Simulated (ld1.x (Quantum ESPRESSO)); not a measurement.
# Zr (Z = 40): RRKJ pseudisation with LDA (PZ), scalar-relativistic reference atom.

- Element: zirconium (Zr)
- Generator: ld1.x (Quantum ESPRESSO) 7.5
- Type: norm-conserving RRKJ (Kleinman–Bylander form)
- Functional: LDA (PZ)
- Relativity: scalar-relativistic
- Frozen core: [Ar] 3d10
- Valence charge: 12
- Reference configuration: 4s2 4p6 4d2 5s2 5p0
- Partial waves: 4s (bound): rc 1.75 bohr; 4p (bound): rc 2.25 bohr; 4d (bound): rc 2.50 bohr
- Local potential: all-electron potential smoothed inside 2.35 bohr (lloc = -1)
- Core correction: none
- rho0: 0.01

Occupied shells without a wave of their own: 5s. They enter only through the test configuration that unscreens the potential.

All-electron outer shells of the reference configuration (LDA (PZ), scalar-relativistic, ld1.x):

```csv
shell,level (eV),outermost node (bohr),outermost maximum (bohr)
3p,-317.24,0.18,0.40
3d,-174.95,–,0.35
4s,-54.51,0.55,1.08
4p,-32.50,0.56,1.17
5s,-4.60,1.47,3.11
4d,-3.74,0.58,1.61
5p,-1.55,1.70,4.15
```

Task: Is a potential produced?

Result: No. ld1.x (Quantum ESPRESSO) 7.5 stopped with "run_pseudo: Errors in PS-KS equation": the pseudo-atom solver did not find the valence states with the expected number of nodes, which is the usual sign of a ghost state. Before that it printed "Warning: n=2, l=0 expected 1 nodes, found 2".

Timing: the calculation behind this lasted 0.95 s of wall time on one thread (processor not recorded).
